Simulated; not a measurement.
Values are calculated unless marked as measured or tabulated.
Bk60+, 37 electrons, occupied as [Kr] 4d1.

Code: a radial shooting solver on a logarithmic mesh with Libxc functionals. Model: scalar-relativistic Kohn-Sham, PBE, spin-polarised, spherical densities, point nucleus; open shells are filled with parallel spins first (spin-orbit coupling, left out, can overturn this in heavy ions).

Energy parts (eV):
part                       energy
total                  -793067.71
kinetic                 973877.97
electron-nucleus      -1894403.02
Hartree                 137695.00
exchange-correlation    -10237.66

Orbitals (lengths in bohr, moments of r in powers of bohr; r(max) is where P^2 peaks):
orbital  occ.  eigenvalue (eV)    r(max)
1s up       1        -135890.8  0.007334
1s down     1        -135890.8  0.007334
2s up       1        -28770.61   0.04434
2s down     1        -28768.88   0.04434
2p up       3        -24047.72   0.03855
2p down     3        -24046.21   0.03855
3s up       1        -9857.980    0.1252
3s down     1        -9857.069    0.1252
3p up       3        -8550.876    0.1291
3p down     3        -8549.845    0.1291
3d up       5        -7555.131    0.1055
3d down     5        -7553.605    0.1055
4s up       1        -4677.697    0.2657
4s down     1        -4672.817    0.2657
4p up       3        -4196.564    0.2813
4p down     3        -4191.760    0.2812
4d up       1        -3800.070    0.2756
4d down     0        -3795.269    0.2756
5s up       0        -2716.470    0.4719
5s down     0        -2714.252    0.4721
5p up       0        -2494.572    0.5000
5p down     0        -2492.484    0.5002

The highest occupied level is 4d up at -3800.1 eV. Spin moment in Bohr magnetons: 1.

The calculation behind this took 0.29 s of wall time on one thread of Arm Neoverse N1. The host was shared, so the time is rough.
